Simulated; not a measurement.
The geometry has C3v symmetry (within 0.05 Å) and had no frequency check at the DFT level, so a distortion to lower symmetry isn't ruled out.

Species: As13Ga13H30 nanodot (charge 0, multiplicity 1).

Method: PBE-D3(BJ)/def2-SVP. No frequencies were computed at this level.

Input:
```yaml
crystal:
  periodic: [false, false, false]
  atoms:
    - { symbol: Ga, position_ang: [-0.7072, -0.7072, -0.7072] }
    - { symbol: As, position_ang: [0.7053, 0.7053, 0.7053] }
    - { symbol: As, position_ang: [-2.1197, -2.1197, 0.7053] }
    - { symbol: As, position_ang: [-2.1197, 0.7053, -2.1197] }
    - { symbol: Ga, position_ang: [-0.7072, 2.1178, 2.1178] }
    - { symbol: As, position_ang: [0.7053, -2.1197, -2.1197] }
    - { symbol: Ga, position_ang: [2.1178, -0.7072, 2.1178] }
    - { symbol: Ga, position_ang: [2.1178, 2.1178, -0.7072] }
    - { symbol: Ga, position_ang: [-3.5322, -0.7072, 2.1178] }
    - { symbol: Ga, position_ang: [-3.5322, 2.1178, -0.7072] }
    - { symbol: As, position_ang: [-2.1197, 0.7053, 3.5303] }
    - { symbol: As, position_ang: [-2.1197, 3.5303, 0.7053] }
    - { symbol: Ga, position_ang: [-0.7072, -3.5322, 2.1178] }
    - { symbol: Ga, position_ang: [-0.7072, 2.1178, -3.5322] }
    - { symbol: As, position_ang: [0.7053, -2.1197, 3.5303] }
    - { symbol: As, position_ang: [0.7053, 3.5303, -2.1197] }
    - { symbol: Ga, position_ang: [2.1178, -3.5322, -0.7072] }
    - { symbol: Ga, position_ang: [2.1178, -0.7072, -3.5322] }
    - { symbol: As, position_ang: [3.5303, -2.1197, 0.7053] }
    - { symbol: As, position_ang: [3.5303, 0.7053, -2.1197] }
    - { symbol: As, position_ang: [-4.9447, 0.7053, 0.7053] }
    - { symbol: Ga, position_ang: [-0.7072, -0.7072, 4.9428] }
    - { symbol: Ga, position_ang: [-0.7072, 4.9428, -0.7072] }
    - { symbol: As, position_ang: [0.7053, -4.9447, 0.7053] }
    - { symbol: As, position_ang: [0.7053, 0.7053, -4.9447] }
    - { symbol: Ga, position_ang: [4.9428, -0.7072, -0.7072] }
    - { symbol: H, position_ang: [-3.0088, -3.0088, -0.1838] }
    - { symbol: H, position_ang: [-3.0088, -0.1838, -3.0088] }
    - { symbol: H, position_ang: [0.1993, 3.0243, 3.0243] }
    - { symbol: H, position_ang: [-0.1838, -3.0088, -3.0088] }
    - { symbol: H, position_ang: [3.0243, 0.1993, 3.0243] }
    - { symbol: H, position_ang: [3.0243, 3.0243, 0.1993] }
    - { symbol: H, position_ang: [-4.4386, -1.6136, 3.0243] }
    - { symbol: H, position_ang: [-4.4386, 3.0243, -1.6136] }
    - { symbol: H, position_ang: [-3.0088, 1.5944, 4.4194] }
    - { symbol: H, position_ang: [-3.0088, 4.4194, 1.5944] }
    - { symbol: H, position_ang: [-1.6136, -4.4386, 3.0243] }
    - { symbol: H, position_ang: [-1.6136, 3.0243, -4.4386] }
    - { symbol: H, position_ang: [1.5944, -3.0088, 4.4194] }
    - { symbol: H, position_ang: [1.5944, 4.4194, -3.0088] }
    - { symbol: H, position_ang: [3.0243, -4.4386, -1.6136] }
    - { symbol: H, position_ang: [3.0243, -1.6136, -4.4386] }
    - { symbol: H, position_ang: [4.4194, -3.0088, 1.5944] }
    - { symbol: H, position_ang: [4.4194, 1.5944, -3.0088] }
    - { symbol: H, position_ang: [-5.8338, -0.1838, -0.1838] }
    - { symbol: H, position_ang: [-5.8338, 1.5944, 1.5944] }
    - { symbol: H, position_ang: [0.1993, 0.1993, 5.8493] }
    - { symbol: H, position_ang: [-1.6136, -1.6136, 5.8493] }
    - { symbol: H, position_ang: [0.1993, 5.8493, 0.1993] }
    - { symbol: H, position_ang: [-1.6136, 5.8493, -1.6136] }
    - { symbol: H, position_ang: [-0.1838, -5.8338, -0.1838] }
    - { symbol: H, position_ang: [1.5944, -5.8338, 1.5944] }
    - { symbol: H, position_ang: [-0.1838, -0.1838, -5.8338] }
    - { symbol: H, position_ang: [1.5944, 1.5944, -5.8338] }
    - { symbol: H, position_ang: [5.8493, 0.1993, 0.1993] }
    - { symbol: H, position_ang: [5.8493, -1.6136, -1.6136] }
basis:
  gaussian: { orbitals: def2-svp }
hamiltonian:
  xc: pbe
  dispersion: d3bj
relax:
  max_steps: 150
  f_tol: 0.02
scf:
  lower_state_search: "off"
```

Output:

```
Functional definition: PBE
these checks for a lower state are left out or cut short: stability, starts, cluster_reference, orbital_swaps, neighbouring_geometries, increment
11074 factors; their error is unknown
mean field evaluation 1: about -1471934.0857 eV, gradient 1.2e2 eV
mean field evaluation 2: about -1471901.8847 eV, gradient 1.8e2 eV
mean field evaluation 4: about -1471951.4930 eV, gradient 1.4e1 eV
mean field evaluation 8: about -1471952.0355 eV, gradient 8.5e-1 eV
mean field evaluation 16: about -1471951.2748 eV, gradient 2.5e-3 eV
mean field -1471951.27475373 eV, -54093.2116227910 hartree, gradient 5.2e-6 eV, S^2 0.000000; 0 other end points of the search recorded, 0 dependent functions left out
reference -1471951.27486528 eV, -54093.2116268904 hartree; 431, 431 occupied and 551, 551 virtual orbitals, 11074 factors
relax step   1: F+E_penalty+E_count = -1471955.71908272 eV  Δ(F+E_penalty+E_count) = +0.000e0 eV  max|allowed force component| = 1.197e0 eV/Å  Δτ_max = 0.0000 Å  (23 SCF iters, accepted)
these checks for a lower state are left out or cut short: stability, starts, cluster_reference, orbital_swaps, neighbouring_geometries, increment
11074 factors; their error is unknown
mean field evaluation 32: about -1471953.2109 eV, gradient 1.1e-4 eV
mean field -1471953.21094324 eV, -54093.2827764429 hartree, gradient 1.3e-6 eV, S^2 0.000000; 0 other end points of the search recorded, 0 dependent functions left out
reference -1471953.21105763 eV, -54093.2827806466 hartree; 431, 431 occupied and 551, 551 virtual orbitals, 11074 factors
relax step   2: F+E_penalty+E_count = -1471957.62448494 eV  Δ(F+E_penalty+E_count) = -1.905e0 eV  max|allowed force component| = 3.686e-1 eV/Å  Δτ_max = 0.1949 Å  (26 SCF iters, accepted)
these checks for a lower state are left out or cut short: stability, starts, cluster_reference, orbital_swaps, neighbouring_geometries, increment
11074 factors; their error is unknown
mean field -1471953.36033785 eV, -54093.2882665937 hartree, gradient 2.0e-6 eV, S^2 0.000000; 0 other end points of the search recorded, 0 dependent functions left out
reference -1471953.36045278 eV, -54093.2882708174 hartree; 431, 431 occupied and 551, 551 virtual orbitals, 11074 factors
relax step   3: F+E_penalty+E_count = -1471957.72395947 eV  Δ(F+E_penalty+E_count) = -9.947e-2 eV  max|allowed force component| = 9.462e-2 eV/Å  Δτ_max = 0.0745 Å  (21 SCF iters, accepted)
these checks for a lower state are left out or cut short: stability, starts, cluster_reference, orbital_swaps, neighbouring_geometries, increment
11074 factors; their error is unknown
mean field -1471953.38401568 eV, -54093.2891367377 hartree, gradient 2.5e-6 eV, S^2 0.000000; 0 other end points of the search recorded, 0 dependent functions left out
reference -1471953.38413080 eV, -54093.2891409682 hartree; 431, 431 occupied and 551, 551 virtual orbitals, 11074 factors
relax step   4: F+E_penalty+E_count = -1471957.74419162 eV  Δ(F+E_penalty+E_count) = -2.023e-2 eV  max|allowed force component| = 4.649e-2 eV/Å  Δτ_max = 0.0442 Å  (22 SCF iters, accepted)
these checks for a lower state are left out or cut short: stability, starts, cluster_reference, orbital_swaps, neighbouring_geometries, increment
11074 factors; their error is unknown
mean field -1471953.38336676 eV, -54093.2891128904 hartree, gradient 1.7e-6 eV, S^2 0.000000; 0 other end points of the search recorded, 0 dependent functions left out
reference -1471953.38348188 eV, -54093.2891171209 hartree; 431, 431 occupied and 551, 551 virtual orbitals, 11074 factors
relax step   5: F+E_penalty+E_count = -1471957.74717931 eV  Δ(F+E_penalty+E_count) = -2.988e-3 eV  max|allowed force component| = 1.311e-2 eV/Å  Δτ_max = 0.0196 Å  (22 SCF iters, accepted)
Total energy: -1471957.74729443 eV, -54093.4494842744 hartree
Atom 0 at    -0.687616    -0.687616    -0.687673 Å, force     0.010385     0.010385     0.010578 eV/Å
Atom 1 at     0.718017     0.718017     0.718130 Å, force     0.008264     0.008264     0.008332 eV/Å
Atom 2 at    -2.094491    -2.094491     0.790223 Å, force     0.007638     0.007638    -0.006842 eV/Å
Atom 3 at    -2.094615     0.790166    -2.094417 Å, force     0.007714    -0.006755     0.007631 eV/Å
Atom 4 at    -0.673550     2.172261     2.172149 Å, force     0.000961     0.003723     0.003701 eV/Å
Atom 5 at     0.790166    -2.094615    -2.094417 Å, force    -0.006755     0.007714     0.007631 eV/Å
Atom 6 at     2.172261    -0.673550     2.172149 Å, force     0.003723     0.000961     0.003701 eV/Å
Atom 7 at     2.172112     2.172112    -0.673528 Å, force     0.003559     0.003559     0.000792 eV/Å
Atom 8 at    -3.620546    -0.819668     2.287947 Å, force    -0.013057    -0.011175     0.001143 eV/Å
Atom 9 at    -3.620583     2.288005    -0.819628 Å, force    -0.013098     0.001279    -0.011202 eV/Å
Atom 10 at    -2.050402     0.602041     3.524274 Å, force     0.013085     0.003705    -0.003678 eV/Å
Atom 11 at    -2.050352     3.524394     0.601917 Å, force     0.012927    -0.003625     0.003502 eV/Å
Atom 12 at    -0.819668    -3.620546     2.287947 Å, force    -0.011175    -0.013057     0.001143 eV/Å
Atom 13 at    -0.819731     2.287937    -3.620441 Å, force    -0.011149     0.001305    -0.013105 eV/Å
Atom 14 at     0.602041    -2.050402     3.524274 Å, force     0.003705     0.013085    -0.003678 eV/Å
Atom 15 at     0.601969     3.524426    -2.050426 Å, force     0.003608    -0.003748     0.013003 eV/Å
Atom 16 at     2.288005    -3.620583    -0.819628 Å, force     0.001279    -0.013098    -0.011202 eV/Å
Atom 17 at     2.287937    -0.819731    -3.620441 Å, force     0.001305    -0.011149    -0.013105 eV/Å
Atom 18 at     3.524394    -2.050352     0.601917 Å, force    -0.003625     0.012927     0.003502 eV/Å
Atom 19 at     3.524426     0.601969    -2.050426 Å, force    -0.003748     0.003608     0.013003 eV/Å
Atom 20 at    -4.818563     0.709509     0.709473 Å, force     0.004610     0.006209     0.006343 eV/Å
Atom 21 at    -0.746767    -0.746767     5.220762 Å, force    -0.001451    -0.001451    -0.009361 eV/Å
Atom 22 at    -0.746628     5.221023    -0.746711 Å, force    -0.001317    -0.009522    -0.001412 eV/Å
Atom 23 at     0.709509    -4.818563     0.709473 Å, force     0.006209     0.004610     0.006343 eV/Å
Atom 24 at     0.709455     0.709455    -4.818351 Å, force     0.006219     0.006219     0.004591 eV/Å
Atom 25 at     5.221023    -0.746628    -0.746711 Å, force    -0.009522    -0.001317    -0.001412 eV/Å
Atom 26 at    -2.972370    -2.972370    -0.101790 Å, force    -0.001997    -0.001997    -0.005102 eV/Å
Atom 27 at    -2.972425    -0.101812    -2.972395 Å, force    -0.002030    -0.005103    -0.001990 eV/Å
Atom 28 at     0.205491     3.099284     3.099452 Å, force    -0.003491    -0.001757    -0.001782 eV/Å
Atom 29 at    -0.101812    -2.972425    -2.972395 Å, force    -0.005103    -0.002030    -0.001990 eV/Å
Atom 30 at     3.099284     0.205491     3.099452 Å, force    -0.001757    -0.003491    -0.001782 eV/Å
Atom 31 at     3.099345     3.099345     0.205365 Å, force    -0.001757    -0.001757    -0.003444 eV/Å
Atom 32 at    -4.630633    -1.736668     3.079029 Å, force     0.007289     0.006006    -0.008508 eV/Å
Atom 33 at    -4.630499     3.079107    -1.736809 Å, force     0.007317    -0.008512     0.005993 eV/Å
Atom 34 at    -2.989830     1.494892     4.335907 Å, force    -0.004715     0.000212     0.001448 eV/Å
Atom 35 at    -2.989757     4.335930     1.494886 Å, force    -0.004687     0.001492     0.000215 eV/Å
Atom 36 at    -1.736669    -4.630633     3.079029 Å, force     0.006006     0.007289    -0.008508 eV/Å
Atom 37 at    -1.736931     3.078939    -4.630409 Å, force     0.005973    -0.008555     0.007266 eV/Å
Atom 38 at     1.494892    -2.989830     4.335907 Å, force     0.000212    -0.004715     0.001448 eV/Å
Atom 39 at     1.494770     4.335934    -2.990007 Å, force     0.000251     0.001419    -0.004670 eV/Å
Atom 40 at     3.079107    -4.630499    -1.736809 Å, force    -0.008512     0.007317     0.005993 eV/Å
Atom 41 at     3.078939    -1.736931    -4.630409 Å, force    -0.008555     0.005973     0.007266 eV/Å
Atom 42 at     4.335930    -2.989757     1.494886 Å, force     0.001492    -0.004687     0.000215 eV/Å
Atom 43 at     4.335934     1.494770    -2.990007 Å, force     0.001419     0.000251    -0.004670 eV/Å
Atom 44 at    -5.842928    -0.091132    -0.091285 Å, force    -0.007475    -0.009101    -0.009093 eV/Å
Atom 45 at    -5.820420     1.523561     1.523480 Å, force    -0.001832     0.007288     0.007308 eV/Å
Atom 46 at     0.238794     0.238794     5.958266 Å, force     0.001744     0.001744     0.006458 eV/Å
Atom 47 at    -1.748854    -1.748854     5.918737 Å, force    -0.001929    -0.001929    -0.000890 eV/Å
Atom 48 at     0.239110     5.958232     0.238876 Å, force     0.001809     0.006409     0.001872 eV/Å
Atom 49 at    -1.748727     5.919159    -1.748660 Å, force    -0.001937    -0.000821    -0.001888 eV/Å
Atom 50 at    -0.091132    -5.842928    -0.091285 Å, force    -0.009101    -0.007475    -0.009093 eV/Å
Atom 51 at     1.523561    -5.820420     1.523480 Å, force     0.007288    -0.001832     0.007308 eV/Å
Atom 52 at    -0.091239    -0.091239    -5.842725 Å, force    -0.009124    -0.009124    -0.007487 eV/Å
Atom 53 at     1.523473     1.523473    -5.820225 Å, force     0.007320     0.007320    -0.001820 eV/Å
Atom 54 at     5.958232     0.239110     0.238876 Å, force     0.006409     0.001809     0.001872 eV/Å
Atom 55 at     5.919159    -1.748727    -1.748660 Å, force    -0.000821    -0.001937    -0.001888 eV/Å
Dipole moment:    -1.001906    -1.001906    -1.001963 e Å
Checks for a lower state left out: stability, starts, cluster_reference, orbital_swaps, neighbouring_geometries, increment
```

Cost: roughly 26 core-minutes.
